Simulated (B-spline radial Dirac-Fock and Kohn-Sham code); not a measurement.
# Photoabsorption cross section of Bk by shell

System: the Bk atom, configuration [Rn] 5f9 7s2.

Method: a relativistic central-field model (Hartree-Slater potential of the initial state, Latter tail, multipole expansion of the photon field, Dirac-Fock thresholds). Computed with a radial B-spline solver.

Computed thresholds (eV): K 131553.4, L1 25270.4, L2 24374.5, L3 19438.4, M1 6557.8, M2 6151.4, M3 4988.9, M4 4359.1, M5 4133.4, N1 1758.9, N2 1572.2, N3 1258.4, N4 963.4, N5 906.8, N6 516.6, N7 501.7, O1 409.0, O2 331.9, O3 254.4, O4 139.2, O5 127.5, O6 7.00, O7 5.46, P1 62.14, P2 37.45, P3 24.91, Q1 5.13.

```csv
photon energy (eV),total (b),K (%),L (%),M (%),N (%),O (%),P (%),Q (%),tabulated (b)
45.9,2.318e+07,–,–,–,–,66.5,33.4,0.1,–
47.3,2.288e+07,–,–,–,–,69.3,30.6,0.1,–
290,795500,–,–,–,–,88.0,11.7,0.2,–
492,804500,–,–,–,–,94.3,5.6,0.1,–
630,3.726e+06,–,–,–,81.9,17.2,0.9,0.0,–
1450,1.736e+06,–,–,–,87.2,12.2,0.6,0.0,1.746e+06
1650,1.355e+06,–,–,–,86.9,12.5,0.6,0.0,1.357e+06
2130,807900,–,–,–,86.1,13.2,0.7,0.0,805000
3080,357500,–,–,–,84.6,14.5,0.9,0.0,356900
3750,227900,–,–,–,83.9,15.1,1.0,0.0,227100
5000,429900,–,–,73.1,22.2,4.3,0.3,0.0,–
5880,285200,–,–,72.6,22.5,4.5,0.4,0.0,287100
6370,247300,–,–,73.9,21.4,4.4,0.4,0.0,248300
6410,243500,–,–,73.9,21.4,4.4,0.4,0.0,244300
6530,232500,–,–,73.9,21.4,4.4,0.4,0.0,–
19100,16140,–,–,74.4,20.2,4.8,0.6,0.0,16170
20900,29620,–,56.8,32.1,8.7,2.1,0.3,0.0,29720
32600,15370,–,74.0,19.3,5.2,1.3,0.2,0.0,15520
34800,13010,–,74.1,19.2,5.2,1.3,0.2,0.0,13130
40700,8687,–,74.4,19.0,5.2,1.3,0.2,0.0,8782
75500,1709,–,74.9,18.5,5.1,1.3,0.2,0.0,1728
85900,1212,–,74.9,18.5,5.1,1.3,0.2,0.0,1225
103000,745.9,–,75.0,18.5,5.1,1.3,0.2,0.0,754.2
112000,596.1,–,75.0,18.4,5.1,1.3,0.2,0.0,602.7
```

Tabulated values: Elam, Ravel and Sieber (2002) photoabsorption table (xraylib 4.2).

Run: 17 s of CPU time on 1 thread of Neoverse-N1 (shared host), peak memory 0.53 GiB.
